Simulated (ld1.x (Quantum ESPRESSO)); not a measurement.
**germanium (Ge): ultrasoft pseudisation with PBEsol, fully relativistic reference atom.**

The input file (ld1.x (Quantum ESPRESSO) 7.5):

```
&input
   title='Ge', zed=32., rel=2, dft='PBESOL', iswitch=3,
   config='[Ar] 3d10 4s2 4p2 4d-2', rel_dist='average',
   nld=5, rlderiv=2.20, eminld=-3.0, emaxld=5.0, deld=0.02
 /
 &inputp
   pseudotype=3, tm=.true., lloc=-1, rcloc=1.25,
   nlcc=.true., new_core_ps=.true., rcore=0.80,
   which_augfun='PSQ', rmatch_augfun_nc=.true.,
   file_pseudopw='Ge.UPF', file_wfcaegen='ae.wfc', file_wfcncgen='nc.wfc', file_beta='beta', file_chi='chi', file_wfcusgen='us.wfc'
 /
5
4S  1  0   2.00   0.00  1.25  1.60  0.0
4S  1  0   0.00   0.05  1.25  1.60  0.0
4P  2  1   2.00   0.00  1.80  2.00  0.0
4P  2  1   0.00   1.50  1.80  2.00  0.0
4D  3  2  -2.00   0.10  1.60  1.90  0.0
 &test
   configts(1)='4s2 4p2'
 /
```

Command:

```bash
ld1.x < Ge.in > Ge.out
```

Resulting log (shortened: banner, matrices, multipoles, cross overlaps and the repeated all-electron block are left out):

```
Program LD1 v.7.5

     !!!!!!!!!!!!!!!!!!! WARNING !!!!!!!!!!!!!!!!!!!!!!!
     Message from routine ld1_readin:
     US requires at least two energies per channel 4D
     !!!!!!!!!!!!!!!!!!!!!!!!!!!!!!!!!!!!!!!!!!!!!!!!!!!

     !!!!!!!!!!!!!!!!!!! WARNING !!!!!!!!!!!!!!!!!!!!!!!
     Message from routine ld1_readin:
     US requires at least two energies per channel 4D
     !!!!!!!!!!!!!!!!!!!!!!!!!!!!!!!!!!!!!!!!!!!!!!!!!!!
     --------------------------- All-electron run ----------------------------

     Ge
     dirac relativistic calculation

     atomic number is 32.00
     dft =PBESOL   lsd =0 sic =0 latt =0  beta=0.20 tr2=1.0E-14
     Exchange-correlation= PBESOL
                           (   1   4  10   8   0   0   0)
     mesh =1207 r(mesh) = 100.41023 a.u. xmin = -7.00 dx = 0.01250
     1 Ry =  13.60569312 eV, c = 137.03599908

     n l j   nl                  e(Ry)          e(Ha)          e(eV)
     Spin orbit split results
     1 0 0.5 1S 1( 2.00)      -804.7175      -402.3588    -10948.7398
     2 0 0.5 2S 1( 2.00)      -100.6988       -50.3494     -1370.0773
     2 1 0.5 2P 1( 2.00)       -89.5942       -44.7971     -1218.9918
     2 1 1.5 2P 1( 4.00)       -87.2546       -43.6273     -1187.1600
     3 0 0.5 3S 1( 2.00)       -12.3522        -6.1761      -168.0600
     3 1 0.5 3P 1( 2.00)        -8.6930        -4.3465      -118.2749
     3 1 1.5 3P 1( 4.00)        -8.3786        -4.1893      -113.9965
     3 2 1.5 3D 1( 4.00)        -2.1796        -1.0898       -29.6550
     3 2 2.5 3D 1( 6.00)        -2.1366        -1.0683       -29.0697
     4 0 0.5 4S 1( 2.00)        -0.8629        -0.4315       -11.7409
     4 1 0.5 4P 1( 0.67)        -0.2958        -0.1479        -4.0245
     4 1 1.5 4P 1( 1.33)        -0.2819        -0.1409        -3.8352
     Averaged results
     1 0     1S 1( 2.00)      -804.7175      -402.3588    -10948.7398
     2 0     2S 1( 2.00)      -100.6988       -50.3494     -1370.0773
     2 1     2P 1( 6.00)       -88.0345       -44.0173     -1197.7706
     3 0     3S 1( 2.00)       -12.3522        -6.1761      -168.0600
     3 1     3P 1( 6.00)        -8.4834        -4.2417      -115.4226
     3 2     3D 1(10.00)        -2.1538        -1.0769       -29.3038
     4 0     4S 1( 2.00)        -0.8629        -0.4315       -11.7409
     4 1     4P 1( 2.00)        -0.2865        -0.1433        -3.8983

     final scf error:  7.3E-15 reached in  35 iterations

     Etot =   -4194.788811 Ry,   -2097.394406 Ha,  -57073.009281 eV

     Ekin =    4283.249231 Ry,    2141.624615 Ha,   58276.574606 eV
     Encl =  -10126.939926 Ry,   -5063.469963 Ha, -137784.036912 eV
     Eh   =    1804.922196 Ry,     902.461098 Ha,   24557.217511 eV
     Exc  =    -156.020312 Ry,     -78.010156 Ha,   -2122.764486 eV

     normalization and overlap integrals

     s(1S/1S) =  1.000000  <r> =   0.0470  <r2> =    0.0030  r(max) =   0.0309
     s(2S/2S) =  1.000000  <r> =   0.2099  <r2> =    0.0520  r(max) =   0.1754
     s(2P/2P) =  1.000000  <r> =   0.1813  <r2> =    0.0404  r(max) =   0.1401
     s(2P/2P) =  1.000000  <r> =   0.1849  <r2> =    0.0419  r(max) =   0.1418
     s(3S/3S) =  1.000000  <r> =   0.6246  <r2> =    0.4503  r(max) =   0.5402
     s(3P/3P) =  1.000000  <r> =   0.6401  <r2> =    0.4828  r(max) =   0.5402
     s(3P/3P) =  1.000000  <r> =   0.6509  <r2> =    0.4991  r(max) =   0.5470
     s(3D/3D) =  1.000000  <r> =   0.7336  <r2> =    0.6914  r(max) =   0.5012
     s(3D/3D) =  1.000000  <r> =   0.7390  <r2> =    0.7020  r(max) =   0.5012
     s(4S/4S) =  1.000000  <r> =   2.1154  <r2> =    5.1794  r(max) =   1.7494
     s(4P/4P) =  1.000000  <r> =   2.8447  <r2> =    9.6680  r(max) =   2.1908
     s(4P/4P) =  1.000000  <r> =   2.9030  <r2> =   10.0721  r(max) =   2.2184

     ------------------------ End of All-electron run ------------------------

     --------------------- Generating US pseudopotential ---------------------

      Generating local potential from pseudized AE potential:
      Matching radius rcloc =   1.2500

      Local pseudo, rcloc= 1.264 Estimated cut-off energy=    15.43 Ry

      Computing core charge for nlcc:

       r > 0.81 : true rho core
      Core charge pseudized with two Bessel functions
      Integrated core pseudo-charge :  20.69

     Fully relativistic calculation: |psi|^2

     Wfc 4S LC norm =  0.99993501 SC norm =  0.00006140 missing  0.00000359

     Wfc 4P LC norm =  0.99996385 SC norm =  0.00003592 missing  0.00000023

     Wfc 4P LC norm =  0.99996523 SC norm =  0.00002855 missing  0.00000622
      Wfc-us  4S rcutus= 1.583  Estimated cut-off energy=    17.13 Ry
      Wfc-us  4S rcutus= 1.583  Estimated cut-off energy=    18.34 Ry
      Wfc-us  4P rcutus= 1.982  Estimated cut-off energy=    18.75 Ry
      Wfc-us  4P rcutus= 1.982  Estimated cut-off energy=    18.69 Ry
      Wfc-us  4P rcutus= 1.982  Estimated cut-off energy=    22.40 Ry
      Wfc-us  4P rcutus= 1.982  Estimated cut-off energy=    22.17 Ry
      Wfc-us  4D rcutus= 1.886  Estimated cut-off energy=    28.39 Ry
      Wfc-us  4D rcutus= 1.886  Estimated cut-off energy=    28.36 Ry

     Q pseudized with Bessel functions
     Expected ecutrho=     158.9261 due to l1=  2   l2=  2

     ------------------- End of pseudopotential generation -------------------

     Computing logarithmic derivative in   2.20457
     Computing logarithmic derivative in   2.20457
     Computing the partial wave expansion
     R is outside the sphere for l=    0 j= 0.50
     R is outside the sphere for l=    0 j= 0.50
     R is outside the sphere for l=    1 j= 0.50
     R is outside the sphere for l=    1 j= 0.50
     R is outside the sphere for l=    1 j= 1.50
     R is outside the sphere for l=    1 j= 1.50
     R is outside the sphere for l=    2 j= 1.50
     R is outside the sphere for l=    2 j= 2.50

     ---------------------- Testing the pseudopotential ----------------------

     Ge
     dirac relativistic calculation

     atomic number is 32.00   valence charge is  4.00
     dft =PBESOL   lsd =0 sic =0 latt =0  beta=0.20 tr2=1.0E-14
     mesh =1207 r(mesh) = 100.41023 xmin = -7.00 dx = 0.01250

     n l  j  nl             e AE (Ry)       e PS (Ry)    De AE-PS (Ry)
     1 0 0.5 4S   1( 2.00)       -0.86294       -0.86295        0.00000
     2 1 0.5 4P   1( 0.67)       -0.29579       -0.29579       -0.00000
     2 1 1.5 4P   1( 1.33)       -0.28188       -0.28188        0.00000

     eps = 2.1E-15  iter =  3

     Etot =   -4194.788811 Ry,   -2097.394406 Ha,  -57073.009281 eV
     Etotps =   -66.594750 Ry,     -33.297375 Ha,    -906.067730 eV

     Ekin =       2.640924 Ry,       1.320462 Ha,      35.931601 eV
     Encl =     -16.378692 Ry,      -8.189346 Ha,    -222.843451 eV
     Ehrt =       5.846693 Ry,       2.923346 Ha,      79.548309 eV
     Ecxc =     -61.714784 Ry,     -30.857392 Ha,    -839.672412 eV
     (Ecc =     -58.884684 Ry,     -29.442342 Ha,    -801.166946 eV)
     Epseu=       3.011109 Ry,       1.505554 Ha,      40.968223 eV

     ---------------------- End of pseudopotential test ----------------------
```

Note: ghost state, extra bound levels that the all-electron valence spectrum of the same l lacks: s at -8.5 eV. A true bound ghost makes a file unfit for plane-wave use.

Generation and configuration tests took about 1.6 s on one core of a shared server CPU.

Transferability test of the new file with ld1.x, input:

```
&input
   title='Ge', zed=32., rel=2, dft='PBESOL', iswitch=2,
   config='[Ar] 3d10 4s2 4p2 4d-2', rel_dist='average'
 /
 &test
   file_pseudo='Ge.UPF', nconf=8,
   configts(1)='4s2 4p2',
   configts(2)='4s2 4p1',
   configts(3)='4s2 4p0',
   configts(4)='4s1 4p0',
   configts(5)='4s1 4p3',
   configts(6)='4s2 4p2.3',
   configts(7)='4s2 4p1.5',
   configts(8)='4s1 4p2'
 /
```

```bash
ld1.x < Ge.test.in > Ge.test.out
```

Pseudopotential blocks of its output, shortened (energy terms left out):

```
     ---------------------- Testing the pseudopotential ----------------------

     n l  j  nl             e AE (Ry)       e PS (Ry)    De AE-PS (Ry)
     1 0 0.5 4S   1( 2.00)       -0.86294       -0.86295        0.00000
     2 1 0.5 4P   1( 0.67)       -0.29579       -0.29579       -0.00000
     2 1 1.5 4P   1( 1.33)       -0.28188       -0.28188        0.00000

     eps = 2.1E-15  iter =  3

     Etot =   -4194.788811 Ry,   -2097.394406 Ha,  -57073.009281 eV
     Etotps =   -66.594750 Ry,     -33.297375 Ha,    -906.067730 eV

     ---------------------- End of pseudopotential test ----------------------

          ---------------------- Testing the pseudopotential ----------------------

     n l  j  nl             e AE (Ry)       e PS (Ry)    De AE-PS (Ry)
     1 0 0.5 4S   1( 2.00)       -1.46187       -1.46414        0.00227
     2 1 0.5 4P   1( 0.33)       -0.83953       -0.84078        0.00125
     2 1 1.5 4P   1( 0.67)       -0.82136       -0.82255        0.00119

     eps = 4.4E-16  iter =  7

     Etot =   -4194.240868 Ry,   -2097.120434 Ha,  -57065.554127 eV
     Etotps =   -66.046389 Ry,     -33.023194 Ha,    -898.606897 eV
     dEtot_ae =       0.547944 Ry
     dEtot_ps =       0.548361 Ry,   Delta E=      -0.000417 Ry

     ---------------------- End of pseudopotential test ----------------------
```

The test run then stopped with an error in chargeps: “negative rho”.
